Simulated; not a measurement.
Results of a calculation; reference values are marked as such.
Ru3+, configuration [Kr] 4d5. Code: a radial shooting solver on a logarithmic mesh with Libxc functionals. Model: scalar-relativistic Kohn-Sham, exchange-only r2SCAN, spin-polarised, spherical densities, finite nucleus; open shells are filled with parallel spins first (spin-orbit coupling, left out, can overturn this in heavy ions); meta-GGA in the generalised Kohn-Sham scheme; Fermi nuclear charge, rms radius 4.4809 fm.

Local quantities along the radius. ELF = 1/(1 + alpha^2) is the electron localisation function; alpha = (tau - tau_W)/tau_unif compares the Pauli kinetic energy density with that of the uniform gas (summed over spins); s = |grad rho|/(2 (3 pi^2)^(1/3) rho^(4/3)) is the reduced gradient. tau is taken from the large components.

r (bohr)    ELF    alpha       s
0.002888  0.999  0.02414  0.5179
0.003761  0.999  0.02642  0.4997
0.004936  0.999  0.03021  0.4918
0.006428  0.999  0.03615  0.4943
0.00837   0.998  0.04595  0.5075
0.0109    0.996  0.06299  0.5326
0.01419   0.991  0.09485  0.5718
0.01863   0.974   0.1627  0.6282
0.02426   0.912   0.3107  0.6936
0.03158   0.707   0.6438  0.7379
0.04113   0.403    1.218  0.6731
0.05355   0.314    1.478  0.4511
0.07029   0.503   0.9937  0.2899
0.09153   0.727   0.6121  0.3301
0.1192    0.750   0.5773  0.4652
0.1552    0.500   0.9996  0.5658
0.2037    0.289    1.567  0.3716
0.2652    0.540   0.9221  0.2081
0.3454    0.766   0.5523  0.3513
0.4497    0.702   0.6512  0.6175
0.5856    0.267    1.655  0.7860
0.7686    0.307    1.501  0.3161
1.001     0.755   0.5697  0.3652
1.303     0.758   0.5657  0.6596
1.697     0.546   0.9125   1.097
2.21      0.233    1.817   1.882
2.9       0.046    4.538   3.771
3.777     0.004    16.09   9.334
4.918     0.000    101.7   31.11

On this mesh the ELF has minima near r = 0.054, 0.20, 0.67 bohr, which separate the shells, and maxima near 0.10 (0.77), 0.40 (0.77), 1.1 (0.79).

Timing: the calculation behind this took 0.14 s of wall time on one thread (processor not recorded).
